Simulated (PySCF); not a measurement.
Relativistic terms along the 6-electron series

Hartree-Fock calculated with PySCF 2.14 for the closed shells 1s1/2, 2s1/2, 2p1/2, each ion in its own even-tempered s, p basis with a Gaussian nucleus. DC is four-component Dirac-Coulomb; Gaunt and Breit enter at first order (for levels, after relaxing the spinors in their mean field); X2C-1e keeps the bare 1/r₁₂; QED is absent.

| ion | E(DC) (hartree) | X2C-1e − DC (hartree) | Gaunt (hartree) | Breit (hartree) |
| --- | --- | --- | --- | --- |
| Br²⁹⁺ | -1756.084 | 0.2024 | 0.9471 | 0.8988 |
| Ru³⁸⁺ | -2841.517 | 0.3985 | 1.950 | 1.849 |
| Te⁴⁶⁺ | -4047.563 | 0.6583 | 3.315 | 3.143 |
| Nd⁵⁴⁺ | -5498.598 | 1.022 | 5.245 | 4.973 |
| Er⁶²⁺ | -7217.675 | 1.524 | 7.881 | 7.476 |
| Os⁷⁰⁺ | -9235.592 | 2.212 | 11.40 | 10.82 |
| Rn⁸⁰⁺ | -12243.054 | 3.459 | 17.37 | 16.51 |
| Cf⁹²⁺ | -16727.459 | 5.915 | 27.71 | 26.39 |
| Sg¹⁰⁰⁺ | -20401.759 | 8.599 | 37.33 | 35.62 |

With what power of Z does each term grow between Z = 44 and Z = 106?

X2C-1e − DC: 3.49; Gaunt: 3.36; Breit: 3.36. One-electron relativistic terms scale as Z⁴α² at low Z and faster as Zα grows; two-electron ones (picture change, Gaunt, Breit) as Z³α².

Timing: 9 timed runs behind this took 45 s to 2.2 min of wall time each (median 1.9 min), on one thread of various AMD EPYC, Arm Neoverse and Intel Xeon processors. The hosts were shared with other jobs, which can slow a run.
